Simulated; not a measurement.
Results of a calculation; reference values are marked as such.
Task: Species: Bk62+. Configuration: [Ar] 3d10 4s2 4p5. Code: a radial shooting solver on a logarithmic mesh with Libxc functionals. Model: scalar-relativistic Kohn-Sham, BP86, spin-polarised, spherical densities, finite nucleus; open shells are filled with parallel spins first (spin-orbit coupling, left out, can overturn this in heavy ions); Fermi nuclear charge, rms radius 5.82 fm (estimated from 0.836 A^(1/3) + 0.57 fm). Some entries of the table are withheld. Estimate them.

| orbital | occ. | eigenvalue (eV) | <r> (bohr) |
|---|---|---|---|
| 1s up | 1 | -135835.6 | 0.01260 |
| 1s down | 1 | -135833.9 | 0.01260 |
| 2s up | 1 | -28948.40 | 0.05278 |
| 2s down | 1 | -28947.52 | 0.05278 |
| 2p up | 3 | -24284.85 | 0.04991 |
| 2p down | 3 | -24283.55 | 0.04991 |
| 3s up | 1 | -10052.09 | 0.1346 |
| 3s down | 1 | -10050.79 | 0.1346 |
| 3p up | 3 | -8758.099 | 0.1391 |
| 3p down | 3 | -8756.653 | 0.1391 |
| 3d up | 5 | -7764.997 | 0.1263 |
| 3d down | 5 | -7763.644 | 0.1263 |
| 4s up | 1 | -4842.121 | 0.2677 |
| 4s down | 1 | -4836.487 | 0.2677 |
| 4p up | 3 | (1) | 0.2815 |
| 4p down | 2 | (2) | 0.2816 |
| 4d up | 0 | -3965.869 | 0.2782 |
| 4d down | 0 | -3960.532 | 0.2782 |
| 5s up | 0 | -2834.428 | (3) |
| 5s down | 0 | -2832.129 | (4) |

Result: 
(1) 4p up eigenvalue (eV): -4361.713
(2) 4p down eigenvalue (eV): -4356.045
(3) 5s up <r> (bohr): 0.4508
(4) 5s down <r> (bohr): 0.4511

The run behind this took 0.19 s of wall time on one thread (processor not recorded).
